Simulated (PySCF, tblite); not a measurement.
Isomers of C5H13FOSi2. Level: GFN2-xTB in tblite, geometry and Hessian alike; calculated harmonic values, unscaled, isolated species. This tight-binding method is rough: wavenumbers can miss measured ones by several per cent, in bad cases by 10 to 20. Modes of hydrogen on silicon can be 10 to 20 % off. One conformer each.

Electronic energies: PBE0/pcSseg-1 single points on the GFN2-xTB geometries (PySCF, gas phase).

```json
{"SMILES": "CCOC/C([SiH3])=C/[SiH2]F", "electronic energy, lowest = 0 (kJ/mol)": "98.2"}
{"SMILES": "CO[C@@H](F)[SiH2][SiH2]C1CC1", "electronic energy, lowest = 0 (kJ/mol)": "244.3"}
{"SMILES": "C/C(=C\\C[SiH3])O[SiH2]CF", "electronic energy, lowest = 0 (kJ/mol)": "147.3"}
{"SMILES": "C=C(F)C[Si@](C)([SiH3])OC", "electronic energy, lowest = 0 (kJ/mol)": "76.1"}
{"SMILES": "CCO[SiH2]C/C([SiH3])=C/F", "electronic energy, lowest = 0 (kJ/mol)": "127.0"}
{"SMILES": "COC[Si@@H]1C[SiH2][C@H](F)C1", "electronic energy, lowest = 0 (kJ/mol)": "132.8"}
{"SMILES": "CCO[Si@@H]1C[SiH2][C@H](F)C1", "electronic energy, lowest = 0 (kJ/mol)": "0.0"}
{"SMILES": "O[SiH2]/C(=C\\C[SiH3])CCF", "electronic energy, lowest = 0 (kJ/mol)": "90.7"}
{"SMILES": "COC[SiH2]C/C([SiH3])=C\\F", "electronic energy, lowest = 0 (kJ/mol)": "252.6"}
```

How do GFN2-xTB zero-point energies change the relative energies?

```
                      SMILES  ZPE (kJ/mol)  of it from modes above 1550 cm⁻¹  electronic (kJ/mol)  with ZPE, lowest = 0 (kJ/mol)  lowest mode (cm⁻¹)  rings
CCO[Si@@H]1C[SiH2][C@H](F)C1         441.2                             218.6                  0.0                            0.0                  17      1
   C=C(F)C[Si@](C)([SiH3])OC         429.2                             231.4                 76.1                           64.1                  18      0
    O[SiH2]/C(=C\C[SiH3])CCF         424.3                             223.8                 90.7                           73.9                  17      0
    CCOC/C([SiH3])=C/[SiH2]F         424.0                             219.1                 98.2                           81.0                  25      0
    CCO[SiH2]C/C([SiH3])=C/F         422.7                             220.5                127.0                          108.5                  16      0
COC[Si@@H]1C[SiH2][C@H](F)C1         436.8                             216.6                132.8                          128.4                  31      1
    C/C(=C\C[SiH3])O[SiH2]CF         422.0                             221.8                147.3                          128.1                  23      0
CO[C@@H](F)[SiH2][SiH2]C1CC1         429.4                             214.6                244.3                          232.5                  6i      1
    COC[SiH2]C/C([SiH3])=C\F         418.8                             218.3                252.6                          230.2                  19      0
```

The zero-point energies span 22.4 kJ/mol, from `COC[SiH2]C/C([SiH3])=C\F` to `CCO[Si@@H]1C[SiH2][C@H](F)C1`. Slightly imaginary modes are left out of the zero-point energy: `CO[C@@H](F)[SiH2][SiH2]C1CC1` 6.2i cm⁻¹. The lowest isomer stays, but the order above it changes.

And how do the electronic energies of GFN2-xTB itself compare?

`CCO[Si@@H]1C[SiH2][C@H](F)C1` 0.0; `C=C(F)C[Si@](C)([SiH3])OC` 89.4; `O[SiH2]/C(=C\C[SiH3])CCF` 19.4; `CCOC/C([SiH3])=C/[SiH2]F` 6.6; `CCO[SiH2]C/C([SiH3])=C/F` 25.5; `COC[Si@@H]1C[SiH2][C@H](F)C1` 180.3; `C/C(=C\C[SiH3])O[SiH2]CF` 8.5; `CO[C@@H](F)[SiH2][SiH2]C1CC1` 210.3; `COC[SiH2]C/C([SiH3])=C\F` 211.4 kJ/mol, lowest = 0. Against the energies above, taken from the same isomer `CCO[Si@@H]1C[SiH2][C@H](F)C1`, the largest difference is 138.8 kJ/mol.

Wall-clock times with 22 atoms in the input: PBE0/pcSseg-1 NMR shielding in PySCF (9 runs), 43 s to 2 min each. They ran on one thread of various AMD EPYC, Arm Neoverse and Intel Xeon processors. Each time covers all that its run computed. The hosts were shared with other jobs.
